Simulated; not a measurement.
Ligand exchange: C3H7Br + Cd(CH3)2 → C4H10 + Cd(CH3)Br

Species: C3H7Br (2-bromopropane) `CC(C)Br`, singlet; Cd(CH3)2, singlet; C4H10 `CC(C)C`, singlet; Cd(CH3)Br, singlet. The partners trade Br for CH3: C–Br and Cd–CH3 bonds give way to C–CH3 and Cd–Br.

Shapes, held fixed at every level: PBE0-D4/def2-TZVP. Programs: an electronic-structure code. Electronic energies: no zero-point or thermal term.

| level | kind | ΔE (kJ/mol) | less CCSD(T)/def2-TZVPP |
| --- | --- | --- | --- |
| HF/def2-TZVPP | Hartree–Fock | -222.5 | -48.3 |
| r2SCAN-D4/def2-TZVPP | meta-GGA | -180.3 | -6.1 |
| PBE0-D4/def2-TZVPP | global hybrid | -182.8 | -8.6 |
| r2SCAN0-D4/def2-TZVPP | global hybrid | -190.0 | -15.8 |
| wB97M-V/def2-TZVPP | range-separated hybrid | -183.1 | -8.9 |
| MP2/def2-TZVPP | perturbation theory | -168.9 | +5.3 |
| CCSD/def2-SVP | coupled cluster or CI | -207.5 | -33.3 |
| CCSD(T)/def2-TZVPP | coupled cluster or CI | -174.2 | 0.0 |

The highest level, CCSD(T)/def2-TZVPP, gives ΔE = -174.2 kJ/mol; the levels span -222.5 to -168.9. The column of differences is taken from that level and isn't an error. No measured value is set beside it here. For atoms past krypton def2 sets carry core potentials with scalar relativity. Relativity is left out for Br. Outer-core shells of Br, Cd are correlated in most correlated rows, in sets that cover them unevenly.

Timing: 27 timed runs behind this (inputs of 6 to 14 atoms) needed 1.2 s to 3.1 min of wall time each (median 4.4 s), on 2 to 4 threads of Arm Neoverse V1 or Intel Xeon 6975P-C (where recorded). Some hosts were shared, so the times are rough. The program was a development build.
